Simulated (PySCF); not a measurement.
Dipole moment (D) of eight compounds of closed-shell metals: PBE beside CAM-B3LYP, computed with PySCF for isolated molecules in the bases named; differences from unrounded values. The eight are the first of their class met in an unordered collection, after screening for sound electronic states; none was chosen by its value, except that the dipole had to exceed 0.05 D. Each molecule has one DFT geometry for both levels.

```tsv
molecule	basis	CAM-B3LYP	PBE	difference
Al(Cl)(Me)(SMe) (C₂H₆AlClS), SMILES C[S][Al]([CH3])[Cl]	def2-TZVP	3.22	3.16	-0.06
AlClH2Se2, SMILES [Cl][Al]([SeH])[SeH]	def2-TZVP	1.84	1.81	-0.03
Ga(Cl)(Br)(OH) (BrClGaHO), SMILES [OH][Ga]([Cl])[Br]	def2-TZVP	1.20	1.15	-0.05
Al(F)(Me)2(NH3) (C2H9AlFN), SMILES N.[CH3][Al]([F])[CH3] (of its parts, which are bonded in the computed structure), neutral, multiplicity 1	def2-TZVP	5.39	5.26	-0.13
Al(NHMe)(OH)2 (CH6AlNO2), SMILES C[NH][Al]([OH])[OH]	def2-TZVP	1.66	1.56	-0.10
C2H8AlN, SMILES C[N](C)[AlH2]	def2-TZVP	0.89	1.10	0.21
AlH6NO2Si, SMILES N[SiH2][Al]([OH])[OH]	def2-TZVP	2.23	2.10	-0.13
C3H8Mg, SMILES C[CH](C)[MgH]	def2-TZVP	0.44	0.50	0.06
```

PBE lies below CAM-B3LYP in 6 and above it in 2 of the eight; the mean signed difference is -0.03 and the largest 0.21 D.
